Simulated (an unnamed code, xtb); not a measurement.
**Two isomers of C3H4BFO3**

Structure a: `B[C@@]1(F)COC(=O)O1`, a singlet. Structure b: `B[C@@H]1OC(=O)O[C@H]1F`, a singlet. Both are isolated molecules in the gas phase, relaxed with PBE0-D3(BJ)/def2-SVP; the shapes shown needn't be the lowest conformers.

a (Å):

```yaml
atoms:
  - { symbol: C, position_ang: [-0.1729, 0.6436, 0.3911] }
  - { symbol: C, position_ang: [0.0902, 2.0168, 1.0333] }
  - { symbol: C, position_ang: [-0.5781, 2.3015, -1.1095] }
  - { symbol: B, position_ang: [1.0144, -0.3616, 0.6744] }
  - { symbol: F, position_ang: [-1.3729, 0.1594, 0.8536] }
  - { symbol: O, position_ang: [-0.3641, 2.9286, 0.0641] }
  - { symbol: O, position_ang: [-0.9022, 2.8209, -2.1197] }
  - { symbol: O, position_ang: [-0.3347, 0.9709, -0.9573] }
  - { symbol: H, position_ang: [1.9276, -0.4366, -0.1047] }
  - { symbol: H, position_ang: [1.0222, -0.9471, 1.7260] }
  - { symbol: H, position_ang: [1.1568, 2.2021, 1.2490] }
  - { symbol: H, position_ang: [-0.4935, 2.1133, 1.9584] }
```

b (Å):

```yaml
atoms:
  - { symbol: C, position_ang: [0.4745, 0.9845, -0.1330] }
  - { symbol: C, position_ang: [-1.1331, 0.2098, 1.2689] }
  - { symbol: C, position_ang: [0.6237, 1.6388, 1.2468] }
  - { symbol: B, position_ang: [0.2456, 1.9066, -1.3748] }
  - { symbol: F, position_ang: [1.6955, 1.1307, 1.9101] }
  - { symbol: O, position_ang: [-0.5272, -0.0028, 0.0934] }
  - { symbol: O, position_ang: [-2.0487, -0.3971, 1.7041] }
  - { symbol: O, position_ang: [-0.5415, 1.2729, 1.8955] }
  - { symbol: H, position_ang: [-0.6065, 1.6556, -2.1859] }
  - { symbol: H, position_ang: [0.9995, 2.8375, -1.5234] }
  - { symbol: H, position_ang: [1.4339, 0.4704, -0.3520] }
  - { symbol: H, position_ang: [0.7173, 2.7341, 1.2506] }
```

Energies in hartree; the thermal terms are from GFN2-xTB frequencies at re-optimised GFN2-xTB minima (ideal gas, soft modes damped towards free rotors, one conformer each, 298.15 K, 1 atm) and include the zero-point energy:

```
                              a           b
E, CCSD(T)/def2-SVP  −465.525876  −465.529742
    E, MP2/def2-SVP  −465.448839  −465.453134
  E, MP2/def2-TZVPP  −466.323444  −466.328138
  zero-point energy     0.073276     0.073577
       H(298 K) − E     0.081793     0.081940
       G(298 K) − E     0.041231     0.041477
```

Q: Correct the CCSD(T) difference for the basis set by the MP2 change, then work out ΔE, ΔE₀, ΔH and ΔG for a → b in kJ/mol (1 Eh = 2625.50 kJ/mol) and the equilibrium ratio [b]/[a].

A: 1. Differences b − a: CCSD(T) −0.003866, MP2 in the small set −0.004295, MP2 in the large set −0.004694 Eh.
2. ΔE = −0.003866 + (−0.004694 − (−0.004295)) = −0.004265 Eh = −11.20 kJ/mol.
3. ΔE₀ = ΔE + ΔZPE = −0.004265 + (+0.000301) Eh = −10.41 kJ/mol.
4. ΔH = ΔE + (+0.000147) Eh = −10.81 kJ/mol.
5. ΔG = ΔE + (+0.000246) Eh = −10.55 kJ/mol, so ΔS = (ΔH − ΔG)/T = −0.9 J/(mol K).
6. kT = 0.9442 mEh, so K = [b]/[a] = exp(−ΔG/kT) = exp(+4.26) ≈ 71.

Structure b is favoured at this temperature. An error of 4 kJ/mol in ΔG would change K by a factor of 5. Mirror images and further conformers aren't counted.

As drawn, both hold the same kinds of bond in the same numbers.

Other levels gave ΔE = −8.4 (GFN2-xTB); −2.3 (HF/STO-3G, GFN2-xTB geometries); −12.1 (r2SCAN-D4/def2-SVP, GFN2-xTB geometries); −12.6 (PBE0-D3(BJ)/def2-SVP); −10.7 (HF/def2-SVP); −11.3 (MP2/def2-SVP); −10.2 (CCSD(T)/def2-SVP) kJ/mol. The correlated steps freeze 8 core orbitals. Programs: unnamed code, xtb 6.7.1.

Wall time of the runs with 12 atoms in the input: unnamed code (10 runs), 0.69 s to 1.8 min each. They ran on 2 threads of AMD EPYC (Zen 3). Each time covers all that its run computed. The hosts were shared, and the unnamed code was a development build.
